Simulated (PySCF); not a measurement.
Molecule: `C(C)#[N+][AlH3-]`, C2H6AlN.

Geometry (Å), atoms numbered from 1 in this order:
```xyz
10

C     2.151   -0.099   -0.040
C     0.744   -0.035    0.158
N    -0.389    0.017    0.317
Al   -2.354    0.109    0.590
H     2.574    0.904    0.021
H     2.362   -0.522   -1.023
H     2.600   -0.728    0.729
H    -2.782   -0.562   -0.762
H    -2.472    1.668    0.717
H    -2.424   -0.750    1.901
```

Frames of a GFN2-xTB Langevin trajectory at 400 K; GIAO PBE0/pcSseg-1 shieldings in PySCF 2.14, gas phase, non-relativistic; equivalent atoms averaged within each frame.

δ = σ(ref) − σ, references computed at the same level: TMS for ¹³C (186.93 ppm), ¹H (31.72 ppm); ¹⁵N (267.73 ppm) against NH3; ²⁷Al (489.97 ppm) vs AlH4-. The references are static minima.

Q: How do the shifts (ppm) fluctuate along the trajectory?

A: 
| time (fs) | C2 | C1 | N3 | Al4 | H8/H9/H10 | H5/H6/H7 |
| --- | --- | --- | --- | --- | --- | --- |
| optimised geometry | 128.2 | 0.6 | 243.0 | 46.0 | 3.91 | 2.37 |
| 250 | 142.4 | 1.1 | 262.2 | 66.3 | 4.62 | 2.09 |
| 425 | 139.8 | 5.5 | 256.1 | 46.4 | 4.62 | 2.71 |
| 625 | 128.6 | 2.4 | 248.3 | 59.3 | 4.32 | 1.81 |
| 800 | 140.2 | -0.2 | 249.9 | 53.9 | 3.85 | 2.22 |
| 1000 | 132.1 | 2.1 | 250.0 | 54.2 | 4.09 | 3.22 |
| mean of frames | 136.6 | 2.2 | 253.3 | 56.0 | 4.30 | 2.41 |
| standard deviation | 5.9 | 2.1 | 5.8 | 7.4 | 0.34 | 0.55 |

5 frames give an uncertainty of the mean of about the standard deviation over 2.2 at best, since frames this close in time may not be independent; classical motion lacks zero-point vibration, and the reference would need the same averaging.

Run times: 6 timed runs behind this (PBE0/pcSseg-1 NMR shielding; inputs of 10 atoms) took 10 to 12 s of wall time each (median 12 s), on one thread of AMD EPYC (where recorded). Some hosts were shared with other jobs.
